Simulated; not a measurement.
Relaxation of H6O2Si3 (intended: SMILES O1[SiH2]O[SiH2][SiH2]1; unrefined distance-geometry conformer 1). Method: PBE0/def2-TZVP, restricted.

Input:
```yaml
crystal:
  periodic: [false, false, false]
  atoms:
    - { symbol: O, position_ang: [-1.4797, 0.5881, -0.2631] }
    - { symbol: Si, position_ang: [-1.1844, -1.0666, -0.0932] }
    - { symbol: O, position_ang: [0.1505, -1.3166, 0.9157] }
    - { symbol: Si, position_ang: [1.3369, -0.1521, 0.5447] }
    - { symbol: Si, position_ang: [0.0084, 1.3974, -0.4005] }
    - { symbol: H, position_ang: [-1.088, -1.776, -1.3754] }
    - { symbol: H, position_ang: [-2.3608, -1.6428, 0.6029] }
    - { symbol: H, position_ang: [2.3548, -0.6263, -0.3801] }
    - { symbol: H, position_ang: [1.9001, 0.3372, 1.8117] }
    - { symbol: H, position_ang: [-0.0594, 2.6123, 0.4105] }
    - { symbol: H, position_ang: [0.4215, 1.6454, -1.7733] }
basis:
  gaussian: { orbitals: def2-TZVP }
hamiltonian:
  xc: pbe0
magnetization:
  spin_polarized: false
relax:
  f_tol: 0.004
  max_steps: 150
  escape_saddle: false
```

Output:

```
[...]
[...]
integrals: 0.16 GiB planned
1370 factors; their error is unknown
mean field: 1.35 GiB planned
mean field evaluation 1: about -27809.1152 eV, gradient 6.9e1 eV
mean field evaluation 2: about -27786.4411 eV, gradient 1.3e2 eV
mean field evaluation 4: about -27816.6409 eV, gradient 2.6e0 eV
mean field evaluation 8: about -27816.7646 eV, gradient 1.7e-1 eV
mean field evaluation 16: about -27816.7646 eV, gradient 1.6e-5 eV
mean field -27816.76460877 eV, -1022.2472444919 hartree, gradient 1.6e-5 eV, S^2 0.000000; 0 other end points of the search recorded, 0 dependent functions left out
the calculation of the forces begins
reference -27816.76464661 eV, -1022.2472458825 hartree; 32, 32 occupied and 177, 177 virtual orbitals, 1370 factors
relax step   1: F+E_penalty+E_count = -27816.76460877 eV  Δ(F+E_penalty+E_count) = +0.000e0 eV  max|allowed force component| = 1.525e0 eV/Å  Δτ_max = 0.0000 Å  (27 SCF iters, accepted)
these checks for a lower state are left out or cut short: starts, cluster_reference, orbital_swaps, neighbouring_geometries, increment
integrals: 0.16 GiB planned
1370 factors; their error is unknown
mean field: 1.35 GiB planned
mean field -27817.11400636 eV, -1022.2600846167 hartree, gradient 2.2e-5 eV, S^2 0.000000; 0 other end points of the search recorded, 0 dependent functions left out
the calculation of the forces begins
reference -27817.11404457 eV, -1022.2600860208 hartree; 32, 32 occupied and 177, 177 virtual orbitals, 1370 factors
relax step   2: F+E_penalty+E_count = -27817.11400636 eV  Δ(F+E_penalty+E_count) = -3.494e-1 eV  max|allowed force component| = 9.569e-1 eV/Å  Δτ_max = 0.1950 Å  (30 SCF iters, accepted)
these checks for a lower state are left out or cut short: starts, cluster_reference, orbital_swaps, neighbouring_geometries, increment
integrals: 0.16 GiB planned
1370 factors; their error is unknown
mean field: 1.35 GiB planned
mean field -27817.22041555 eV, -1022.2639950823 hartree, gradient 1.6e-5 eV, S^2 0.000000; 0 other end points of the search recorded, 0 dependent functions left out
the calculation of the forces begins
reference -27817.22045408 eV, -1022.2639964984 hartree; 32, 32 occupied and 177, 177 virtual orbitals, 1370 factors
relax step   3: F+E_penalty+E_count = -27817.22041555 eV  Δ(F+E_penalty+E_count) = -1.064e-1 eV  max|allowed force component| = 7.200e-1 eV/Å  Δτ_max = 0.1999 Å  (34 SCF iters, accepted)
these checks for a lower state are left out or cut short: starts, cluster_reference, orbital_swaps, neighbouring_geometries, increment
integrals: 0.16 GiB planned
1370 factors; their error is unknown
mean field: 1.35 GiB planned
mean field evaluation 32: about -27817.1086 eV, gradient 3.9e0 eV
mean field -27817.26595642 eV, -1022.2656686785 hartree, gradient 1.8e-5 eV, S^2 0.000000; 0 other end points of the search recorded, 0 dependent functions left out
the calculation of the forces begins
reference -27817.26599487 eV, -1022.2656700916 hartree; 32, 32 occupied and 177, 177 virtual orbitals, 1370 factors
relax step   4: F+E_penalty+E_count = -27817.26595642 eV  Δ(F+E_penalty+E_count) = -4.554e-2 eV  max|allowed force component| = 2.504e-1 eV/Å  Δτ_max = 0.1038 Å  (29 SCF iters, accepted)
these checks for a lower state are left out or cut short: starts, cluster_reference, orbital_swaps, neighbouring_geometries, increment
integrals: 0.16 GiB planned
1370 factors; their error is unknown
mean field: 1.35 GiB planned
mean field -27817.28639556 eV, -1022.2664198030 hartree, gradient 8.8e-6 eV, S^2 0.000000; 0 other end points of the search recorded, 0 dependent functions left out
the calculation of the forces begins
reference -27817.28643425 eV, -1022.2664212248 hartree; 32, 32 occupied and 177, 177 virtual orbitals, 1370 factors
relax step   5: F+E_penalty+E_count = -27817.28639556 eV  Δ(F+E_penalty+E_count) = -2.044e-2 eV  max|allowed force component| = 5.588e-2 eV/Å  Δτ_max = 0.1689 Å  (30 SCF iters, accepted)
these checks for a lower state are left out or cut short: starts, cluster_reference, orbital_swaps, neighbouring_geometries, increment
integrals: 0.16 GiB planned
1370 factors; their error is unknown
mean field: 1.35 GiB planned
mean field -27817.25950523 eV, -1022.2654316014 hartree, gradient 1.9e-5 eV, S^2 0.000000; 0 other end points of the search recorded, 0 dependent functions left out
the calculation of the forces begins
reference -27817.25954395 eV, -1022.2654330245 hartree; 32, 32 occupied and 177, 177 virtual orbitals, 1370 factors
relax step   6: F+E_penalty+E_count = -27817.25950523 eV  Δ(F+E_penalty+E_count) = +2.689e-2 eV  max|allowed force component| = 3.208e-1 eV/Å  Δτ_max = 0.1178 Å  (29 SCF iters, rejected (line search))
these checks for a lower state are left out or cut short: starts, cluster_reference, orbital_swaps, neighbouring_geometries, increment
integrals: 0.16 GiB planned
1370 factors; their error is unknown
mean field: 1.35 GiB planned
mean field -27817.28910597 eV, -1022.2665194086 hartree, gradient 1.7e-5 eV, S^2 0.000000; 0 other end points of the search recorded, 0 dependent functions left out
the calculation of the forces begins
reference -27817.28914473 eV, -1022.2665208329 hartree; 32, 32 occupied and 177, 177 virtual orbitals, 1370 factors
relax step   7: F+E_penalty+E_count = -27817.28910597 eV  Δ(F+E_penalty+E_count) = -2.710e-3 eV  max|allowed force component| = 9.831e-3 eV/Å  Δτ_max = 0.0522 Å  (29 SCF iters, accepted)
these checks for a lower state are left out or cut short: starts, cluster_reference, orbital_swaps, neighbouring_geometries, increment
integrals: 0.16 GiB planned
1370 factors; their error is unknown
mean field: 1.35 GiB planned
mean field evaluation 64: about -27817.2894 eV, gradient 1.1e-3 eV
mean field -27817.28939937 eV, -1022.2665301907 hartree, gradient 1.7e-5 eV, S^2 0.000000; 0 other end points of the search recorded, 0 dependent functions left out
the calculation of the forces begins
reference -27817.28943813 eV, -1022.2665316153 hartree; 32, 32 occupied and 177, 177 virtual orbitals, 1370 factors
relax step   8: F+E_penalty+E_count = -27817.28939937 eV  Δ(F+E_penalty+E_count) = -2.934e-4 eV  max|allowed force component| = 2.027e-3 eV/Å  Δτ_max = 0.0202 Å  (29 SCF iters, accepted)
these checks for a lower state are left out or cut short: starts, cluster_reference, orbital_swaps, neighbouring_geometries, increment
integrals: 0.16 GiB planned
1370 factors; their error is unknown
mean field: 1.35 GiB planned
mean field -27817.28943362 eV, -1022.2665314494 hartree, gradient 1.7e-5 eV, S^2 0.000000; 0 other end points of the search recorded, 0 dependent functions left out
the calculation of the forces begins
reference -27817.28947238 eV, -1022.2665328741 hartree; 32, 32 occupied and 177, 177 virtual orbitals, 1370 factors
relax step   9: F+E_penalty+E_count = -27817.28943362 eV  Δ(F+E_penalty+E_count) = -3.425e-5 eV  max|allowed force component| = 2.144e-3 eV/Å  Δτ_max = 0.0104 Å  (29 SCF iters, accepted)
integrals: 0.16 GiB planned
1370 factors; their error is unknown
mean field: 1.35 GiB planned
mean field -27817.28943362 eV, -1022.2665314494 hartree, gradient 2.8e-5 eV, S^2 0.000000; 1 other end points of the search recorded, 0 dependent functions left out
the calculation of the forces begins
reference -27817.28947238 eV, -1022.2665328741 hartree; 32, 32 occupied and 177, 177 virtual orbitals, 1370 factors
Total energy: -27817.28947238 eV, -1022.2665328741 hartree
Atom 0 at    -1.281281     0.444845    -0.603642 Å, force    -0.001375    -0.000071    -0.000929 eV/Å
Atom 1 at    -1.239763    -1.126594    -0.109563 Å, force     0.000104     0.000118     0.001189 eV/Å
Atom 2 at     0.266584    -1.367003     0.513653 Å, force    -0.000852    -0.001828    -0.000561 eV/Å
Atom 3 at     1.412910    -0.160394     0.564348 Å, force    -0.000811     0.001228     0.000673 eV/Å
Atom 4 at     0.023697     1.465718    -0.438129 Å, force     0.002144    -0.001882     0.000099 eV/Å
Atom 5 at    -1.456458    -2.024971    -1.266185 Å, force     0.001232     0.001021    -0.000249 eV/Å
Atom 6 at    -2.260959    -1.352953     0.938164 Å, force     0.000722     0.000812     0.000133 eV/Å
Atom 7 at     2.616650    -0.571979    -0.204734 Å, force    -0.000578     0.000524    -0.000764 eV/Å
Atom 8 at     1.820515     0.092931     1.971288 Å, force     0.000610    -0.000643     0.000915 eV/Å
Atom 9 at    -0.348178     2.631303     0.406243 Å, force    -0.000514     0.000527    -0.000497 eV/Å
Atom 10 at     0.446184     1.969097    -1.771541 Å, force    -0.000681     0.000195    -0.000009 eV/Å
Dipole moment:     0.120097     0.109187     0.010218 e Å
```

Vibrations at the relaxed geometry, end of the output:

```
Atom 3 at     1.412910    -0.160394     0.564348 Å, force    -0.000845     0.001215     0.000661 eV/Å
Atom 4 at     0.023697     1.465718    -0.438129 Å, force     0.002160    -0.001857     0.000089 eV/Å
Atom 5 at    -1.456458    -2.024971    -1.266185 Å, force     0.001230     0.001021    -0.000250 eV/Å
Atom 6 at    -2.260959    -1.352953     0.938164 Å, force     0.000723     0.000813     0.000134 eV/Å
Atom 7 at     2.616650    -0.571979    -0.204734 Å, force    -0.000573     0.000524    -0.000765 eV/Å
Atom 8 at     1.820515     0.092931     1.971288 Å, force     0.000608    -0.000643     0.000916 eV/Å
Atom 9 at    -0.348178     2.631303     0.406243 Å, force    -0.000514     0.000525    -0.000498 eV/Å
Atom 10 at     0.446184     1.969097    -1.771541 Å, force    -0.000680     0.000197    -0.000008 eV/Å
Dipole moment:     0.120097     0.109187     0.010218 e Å
Vibrations: 104.70 120.69 317.37 371.68 391.86 440.18 599.43 675.80 677.56 695.49 697.66 702.71 717.13 736.90 876.05 933.80 966.75 969.90 998.10 1002.99 1019.21 2214.77 2217.81 2222.23 2227.07 2250.67 2254.22 cm⁻¹, zero-point energy 1.698752 eV
```

Outcome: the intended bonds are there; minimum. Bonds are judged by distance (1.2 times the sum of covalent radii, 1.32 for bridging hydrogen, 1.5 where pieces are held stiffly; atoms across a flat four-ring of two O, N, S or halogen bridges, and doubly bridged s-block atoms, are not joined).
